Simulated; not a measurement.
Geometry (Å), basis cc-pVQZ:
```xyz
3

Se    -0.00001     0.05763     0.00170
H     -1.06697    -0.97994    -0.02608
H      1.06737    -0.97933    -0.03167
```

Output of a run of the program:

```
Functional definition: PBE
integrals: 0.12 GiB planned
773 factors; integrals over basis functions are off by at most 7.1e-4 eV
mean field: 0.39 GiB planned
mean field evaluation 1: about -65362.8366 eV, gradient 1.2e1 eV
mean field evaluation 2: about -65362.8352 eV, gradient 1.2e1 eV
mean field evaluation 4: about -65363.7031 eV, gradient 2.5e0 eV
mean field evaluation 8: about -65363.7121 eV, gradient 1.5e-1 eV
mean field evaluation 16: about -65363.7122 eV, gradient 1.1e-6 eV
mean field -65363.71223913 eV, -2402.0721196724 hartree, gradient 1.1e-6 eV, S^2 0.753476; 0 other end points of the search recorded, 0 dependent functions left out
14 core orbitals not correlated
reference -65326.69029817 eV, -2400.7115884366 hartree; 4, 3 occupied and 110, 111 virtual orbitals, 773 factors
Total energy: -65334.66730262 eV, -2401.0047379433 hartree
```

Task: Write an input that produces this run.

Result: One answer among several that fit: 
Input:
```yaml
crystal:
  periodic: [false, false, false]
  atoms:
    - {symbol: Se, position_ang: [-0.00001182, 0.05762557, 0.00169855]}
    - {symbol: H, position_ang: [-1.06697200, -0.97993617, -0.02607717]}
    - {symbol: H, position_ang: [1.06737402, -0.97933327, -0.03167343]}
basis:
  gaussian:
    orbitals: cc-pVQZ
hamiltonian:
  xc: pbe
total_charge: 1
magnetization: {spin_polarized: true, initial_magnetization: 1}
correlation: {method: rpa, electrons: outside_noble_gas}
```
